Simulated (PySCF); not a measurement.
PySCF input for Si(F)2(NCO)(OH) (CHF₂NO₂Si), SMILES [Si](F)(F)(O)N=C=O, PBE/def2-TZVP. Geometry: PBE-D3(BJ)/def2-SVP. This is a generated structure with no PubChem entry under its InChIKey; it may be hypothetical. The values are those of a single conformer.

```python
import numpy as np
from pyscf import gto, scf, dft, lo
from pyscf.data import radii
from pyscf.prop.polarizability import rks as pol

mol = gto.M(
    atom='''
    O     0.02244527   -3.33052073    0.00000000
    C     0.01065225   -2.15314416    0.00000000
    N    -0.00522631   -0.94310984   -0.00000000
    Si    0.00276451    0.74842887    0.00000000
    O     1.56476432    1.25542997    0.00000004
    F    -0.80420731    1.30144967    1.28946591
    F    -0.80420723    1.30144967   -1.28946595
    H     1.71202165    2.21726162    0.00000005
    ''',
    basis='def2-TZVP',
    charge=0,
    spin=0,
    symmetry=True,
    max_memory=1600,
    verbose=4,
)
mf = dft.RKS(mol, xc='pbe').density_fit(auxbasis='def2-universal-jkfit')
mf.grids.level = 3
mf.conv_tol = 1e-10
mf.max_cycle = 100
mf.kernel()
mf.analyze()

# [left out here: the lines that compute and print the populations, bond orders and multipoles]
```

Output:

```
[...]
MO #182 (A' #117), energy= 6.00659587791438 occ= 0
MO #183 (A" #66), energy= 6.0909311012214 occ= 0
MO #184 (A' #118), energy= 6.13455088570664 occ= 0
MO #185 (A" #67), energy= 6.1345941292438 occ= 0
MO #186 (A" #68), energy= 6.22739129464479 occ= 0
MO #187 (A' #119), energy= 6.24840359874628 occ= 0
MO #188 (A' #120), energy= 6.34606960305222 occ= 0
MO #189 (A" #69), energy= 6.39451518624794 occ= 0
MO #190 (A" #70), energy= 6.4119926041832 occ= 0
MO #191 (A' #121), energy= 6.41431188729296 occ= 0
MO #192 (A' #122), energy= 6.4832987305529 occ= 0
MO #193 (A' #123), energy= 6.6544784846165 occ= 0
MO #194 (A" #71), energy= 6.68049578119264 occ= 0
MO #195 (A' #124), energy= 6.68466400234241 occ= 0
MO #196 (A" #72), energy= 6.70135613660516 occ= 0
MO #197 (A" #73), energy= 6.70184875999505 occ= 0
MO #198 (A' #125), energy= 6.71180614028664 occ= 0
MO #199 (A" #74), energy= 6.71260897713152 occ= 0
MO #200 (A' #126), energy= 6.71808504068035 occ= 0
MO #201 (A' #127), energy= 6.72522353350716 occ= 0
MO #202 (A" #75), energy= 6.73043853563572 occ= 0
MO #203 (A' #128), energy= 6.75774035107392 occ= 0
MO #204 (A" #76), energy= 6.76736974846055 occ= 0
MO #205 (A" #77), energy= 6.77482025365131 occ= 0
MO #206 (A' #129), energy= 6.79225977774178 occ= 0
MO #207 (A' #130), energy= 6.84184545456062 occ= 0
MO #208 (A' #131), energy= 6.90354981408147 occ= 0
MO #209 (A' #132), energy= 6.97496519489246 occ= 0
MO #210 (A' #133), energy= 7.0781938995837 occ= 0
MO #211 (A" #78), energy= 7.09403427956326 occ= 0
MO #212 (A' #134), energy= 7.15532221543969 occ= 0
MO #213 (A" #79), energy= 8.12792013800565 occ= 0
MO #214 (A" #80), energy= 8.13645279941323 occ= 0
MO #215 (A' #135), energy= 8.14888302490783 occ= 0
MO #216 (A' #136), energy= 8.20622190789985 occ= 0
MO #217 (A' #137), energy= 8.40533893913546 occ= 0
MO #218 (A" #81), energy= 8.40744260355691 occ= 0
MO #219 (A" #82), energy= 8.43526867586126 occ= 0
MO #220 (A' #138), energy= 8.47908710788234 occ= 0
MO #221 (A' #139), energy= 8.54367123950694 occ= 0
MO #222 (A" #83), energy= 8.66193364849988 occ= 0
MO #223 (A' #140), energy= 11.7526469635938 occ= 0
MO #224 (A' #141), energy= 23.591338718304 occ= 0
MO #225 (A' #142), energy= 32.4117467706462 occ= 0
MO #226 (A' #143), energy= 43.034625053615 occ= 0
MO #227 (A' #144), energy= 43.722019114748 occ= 0
MO #228 (A' #145), energy= 56.3859290383349 occ= 0
MO #229 (A" #84), energy= 56.4382088739395 occ= 0
 ** Mulliken pop on meta-lowdin orthogonal AOs  **
 ** Mulliken pop  **
pop of  0 O 1s            1.99993
pop of  0 O 2s            1.66964
pop of  0 O 3s            0.01013
pop of  0 O 4s            0.00054
pop of  0 O 5s            0.00007
pop of  0 O 2px           1.55980
pop of  0 O 2py           1.47014
pop of  0 O 2pz           1.55965
pop of  0 O 3px           0.00377
pop of  0 O 3py           0.00290
pop of  0 O 3pz           0.00378
pop of  0 O 4px           0.00014
pop of  0 O 4py           0.00050
pop of  0 O 4pz           0.00014
pop of  0 O 3dxy          0.00355
pop of  0 O 3dyz          0.00354
pop of  0 O 3dz^2         0.00257
pop of  0 O 3dxz          0.00000
pop of  0 O 3dx2-y2       0.00772
pop of  0 O 4dxy          0.00014
pop of  0 O 4dyz          0.00014
pop of  0 O 4dz^2         0.00019
pop of  0 O 4dxz          0.00000
pop of  0 O 4dx2-y2       0.00058
pop of  0 O 4f-3          0.00056
pop of  0 O 4f-2          0.00000
pop of  0 O 4f-1          0.00034
pop of  0 O 4f+0          0.00009
pop of  0 O 4f+1          0.00001
pop of  0 O 4f+2          0.00015
pop of  0 O 4f+3          0.00022
pop of  1 C 1s            1.99985
pop of  1 C 2s            0.80006
pop of  1 C 3s            0.01409
pop of  1 C 4s            0.00140
pop of  1 C 5s            0.00034
pop of  1 C 2px           0.86751
pop of  1 C 2py           0.91436
pop of  1 C 2pz           0.86824
pop of  1 C 3px           0.00501
pop of  1 C 3py           0.02006
pop of  1 C 3pz           0.00496
pop of  1 C 4px           0.00023
pop of  1 C 4py           0.00155
pop of  1 C 4pz           0.00019
pop of  1 C 3dxy          0.00554
pop of  1 C 3dyz          0.00555
pop of  1 C 3dz^2         0.00053
pop of  1 C 3dxz          0.00000
pop of  1 C 3dx2-y2       0.00161
pop of  1 C 4dxy          0.00030
pop of  1 C 4dyz          0.00030
pop of  1 C 4dz^2         0.00006
pop of  1 C 4dxz          0.00000
pop of  1 C 4dx2-y2       0.00019
pop of  1 C 4f-3          0.00309
pop of  1 C 4f-2          0.00000
pop of  1 C 4f-1          0.00185
pop of  1 C 4f+0          0.00053
pop of  1 C 4f+1          0.00009
pop of  1 C 4f+2          0.00088
pop of  1 C 4f+3          0.00132
pop of  2 N 1s            1.99989
pop of  2 N 2s            1.25776
pop of  2 N 3s            0.00589
pop of  2 N 4s            0.00182
pop of  2 N 5s            0.00021
pop of  2 N 2px           1.46416
pop of  2 N 2py           1.27022
pop of  2 N 2pz           1.46305
pop of  2 N 3px           0.00571
pop of  2 N 3py           0.00297
pop of  2 N 3pz           0.00548
pop of  2 N 4px           0.00042
pop of  2 N 4py           0.00265
pop of  2 N 4pz           0.00034
pop of  2 N 3dxy          0.00032
pop of  2 N 3dyz          0.00045
pop of  2 N 3dz^2         0.00167
pop of  2 N 3dxz          0.00015
pop of  2 N 3dx2-y2       0.00479
pop of  2 N 4dxy          0.00041
pop of  2 N 4dyz          0.00045
pop of  2 N 4dz^2         0.00021
pop of  2 N 4dxz          0.00007
pop of  2 N 4dx2-y2       0.00052
pop of  2 N 4f-3          0.00143
pop of  2 N 4f-2          0.00002
pop of  2 N 4f-1          0.00086
pop of  2 N 4f+0          0.00040
pop of  2 N 4f+1          0.00007
pop of  2 N 4f+2          0.00067
pop of  2 N 4f+3          0.00099
pop of  3 Si 1s           1.99998
pop of  3 Si 2s           1.99957
pop of  3 Si 3s           0.69774
pop of  3 Si 4s           0.01147
pop of  3 Si 5s           0.00080
pop of  3 Si 2px          1.99982
pop of  3 Si 2py          1.99981
pop of  3 Si 2pz          1.99982
pop of  3 Si 3px          0.49973
pop of  3 Si 3py          0.55095
pop of  3 Si 3pz          0.48898
pop of  3 Si 4px          0.01363
pop of  3 Si 4py          0.00977
pop of  3 Si 4pz          0.01483
pop of  3 Si 5px          0.00292
pop of  3 Si 5py          0.00261
pop of  3 Si 5pz          0.00244
pop of  3 Si 6px          0.00031
pop of  3 Si 6py          0.00030
pop of  3 Si 6pz          0.00024
pop of  3 Si 3dxy         0.01541
pop of  3 Si 3dyz         0.01711
pop of  3 Si 3dz^2        0.01440
pop of  3 Si 3dxz         0.01581
pop of  3 Si 3dx2-y2      0.01253
pop of  3 Si 4dxy         0.00387
pop of  3 Si 4dyz         0.00373
pop of  3 Si 4dz^2        0.00453
pop of  3 Si 4dxz         0.00584
pop of  3 Si 4dx2-y2      0.00447
pop of  3 Si 4f-3         0.00073
pop of  3 Si 4f-2         0.00048
pop of  3 Si 4f-1         0.00059
pop of  3 Si 4f+0         0.00210
pop of  3 Si 4f+1         0.00099
pop of  3 Si 4f+2         0.00178
pop of  3 Si 4f+3         0.00134
pop of  4 O 1s            1.99993
pop of  4 O 2s            1.64116
pop of  4 O 3s            0.00307
pop of  4 O 4s            0.00114
pop of  4 O 5s            0.00012
pop of  4 O 2px           1.68697
pop of  4 O 2py           1.48236
pop of  4 O 2pz           1.86472
pop of  4 O 3px           0.00336
pop of  4 O 3py           0.00374
pop of  4 O 3pz           0.00383
pop of  4 O 4px           0.00162
pop of  4 O 4py           0.00046
pop of  4 O 4pz           0.00027
pop of  4 O 3dxy          0.00233
pop of  4 O 3dyz          0.00048
pop of  4 O 3dz^2         0.00307
pop of  4 O 3dxz          0.00245
pop of  4 O 3dx2-y2       0.00539
pop of  4 O 4dxy          0.00037
pop of  4 O 4dyz          0.00002
pop of  4 O 4dz^2         0.00043
pop of  4 O 4dxz          0.00039
pop of  4 O 4dx2-y2       0.00049
pop of  4 O 4f-3          0.00034
pop of  4 O 4f-2          0.00006
pop of  4 O 4f-1          0.00029
pop of  4 O 4f+0          0.00018
pop of  4 O 4f+1          0.00019
pop of  4 O 4f+2          0.00001
pop of  4 O 4f+3          0.00020
pop of  5 F 1s            1.99995
pop of  5 F 2s            1.84950
pop of  5 F 3s            0.00303
pop of  5 F 4s            0.00049
pop of  5 F 5s            0.00008
pop of  5 F 2px           1.87980
pop of  5 F 2py           1.89695
pop of  5 F 2pz           1.82372
pop of  5 F 3px           0.00128
pop of  5 F 3py           0.00171
pop of  5 F 3pz           0.00075
pop of  5 F 4px           0.00046
pop of  5 F 4py           0.00028
pop of  5 F 4pz           0.00090
pop of  5 F 3dxy          0.00095
pop of  5 F 3dyz          0.00199
pop of  5 F 3dz^2         0.00242
pop of  5 F 3dxz          0.00281
pop of  5 F 3dx2-y2       0.00081
pop of  5 F 4dxy          0.00017
pop of  5 F 4dyz          0.00036
pop of  5 F 4dz^2         0.00044
pop of  5 F 4dxz          0.00053
pop of  5 F 4dx2-y2       0.00016
pop of  5 F 4f-3          0.00001
pop of  5 F 4f-2          0.00007
pop of  5 F 4f-1          0.00005
pop of  5 F 4f+0          0.00005
pop of  5 F 4f+1          0.00009
pop of  5 F 4f+2          0.00004
pop of  5 F 4f+3          0.00001
pop of  6 F 1s            1.99995
pop of  6 F 2s            1.84950
pop of  6 F 3s            0.00303
pop of  6 F 4s            0.00049
pop of  6 F 5s            0.00008
pop of  6 F 2px           1.87980
pop of  6 F 2py           1.89695
pop of  6 F 2pz           1.82372
pop of  6 F 3px           0.00128
pop of  6 F 3py           0.00171
pop of  6 F 3pz           0.00075
pop of  6 F 4px           0.00046
pop of  6 F 4py           0.00028
pop of  6 F 4pz           0.00090
pop of  6 F 3dxy          0.00095
pop of  6 F 3dyz          0.00199
pop of  6 F 3dz^2         0.00242
pop of  6 F 3dxz          0.00281
pop of  6 F 3dx2-y2       0.00081
pop of  6 F 4dxy          0.00017
pop of  6 F 4dyz          0.00036
pop of  6 F 4dz^2         0.00044
pop of  6 F 4dxz          0.00053
pop of  6 F 4dx2-y2       0.00016
pop of  6 F 4f-3          0.00001
pop of  6 F 4f-2          0.00007
pop of  6 F 4f-1          0.00005
pop of  6 F 4f+0          0.00005
pop of  6 F 4f+1          0.00009
pop of  6 F 4f+2          0.00004
pop of  6 F 4f+3          0.00001
pop of  7 H 1s            0.61813
pop of  7 H 2s            0.00702
pop of  7 H 3s            0.00609
pop of  7 H 2px           0.00129
pop of  7 H 2py           0.00077
pop of  7 H 2pz           0.00150
 [note: PySCF takes these on meta-Lowdin orbitals]
 ** Mulliken atomic charges  **
charge of    0O =     -0.30092
charge of    1C =      0.48032
charge of    2N =     -0.49405
charge of    3Si =      1.59858
charge of    4O =     -0.70943
charge of    5F =     -0.46986
charge of    6F =     -0.46986
charge of    7H =      0.36521
Dipole moment(X, Y, Z, Debye):  1.06031,  1.81281,  0.00000
Mulliken charges [-0.1634  0.2281 -0.1428  0.7215 -0.4487 -0.2625 -0.2625  0.3303] spin [0. 0. 0. 0. 0. 0. 0. 0.]
lowdin charges [ 0.2166 -0.3237  0.1131 -0.2246 -0.0611  0.0412  0.0412  0.1972] spin [0. 0. 0. 0. 0. 0. 0. 0.]
meta_lowdin charges [-0.3009  0.4803 -0.494   1.5986 -0.7094 -0.4699 -0.4699  0.3652] spin [0. 0. 0. 0. 0. 0. 0. 0.]
IAO charges [-0.3129  0.5195 -0.5795  1.7553 -0.7575 -0.5039 -0.5039  0.3829] spin [0. 0. 0. 0. 0. 0. 0. 0.]
bond order O1-C2: Mayer 2.150, Wiberg (Lowdin) 2.842
bond order O1-N3: Mayer 0.218, Wiberg (Lowdin) 0.307
bond order C2-N3: Mayer 2.017, Wiberg (Lowdin) 2.427
bond order C2-Si4: Mayer 0.056, Wiberg (Lowdin) 0.285
bond order N3-Si4: Mayer 1.135, Wiberg (Lowdin) 1.309
bond order Si4-O5: Mayer 1.313, Wiberg (Lowdin) 1.725
bond order Si4-F6: Mayer 1.186, Wiberg (Lowdin) 1.712
bond order Si4-F7: Mayer 1.186, Wiberg (Lowdin) 1.712
bond order Si4-H8: Mayer 0.035, Wiberg (Lowdin) 0.109
bond order O5-H8: Mayer 0.867, Wiberg (Lowdin) 0.998
dipole / D [1.0603 1.8128 0.    ] traceless quadrupole (Buckingham) / D A [[ 0.7685  6.9856  0.    ]
 [ 6.9856  0.9762  0.    ]
 [ 0.      0.     -1.7448]]
ESP charges [-0.3096  0.5367 -0.3741  0.8491 -0.6101 -0.2636 -0.2636  0.4354]
Isotropic polarizability 46.03657755
Polarizability anisotropy 34.0988670671
```

Self-consistency was reached.

Cost: about 80 core-seconds (a rough figure).
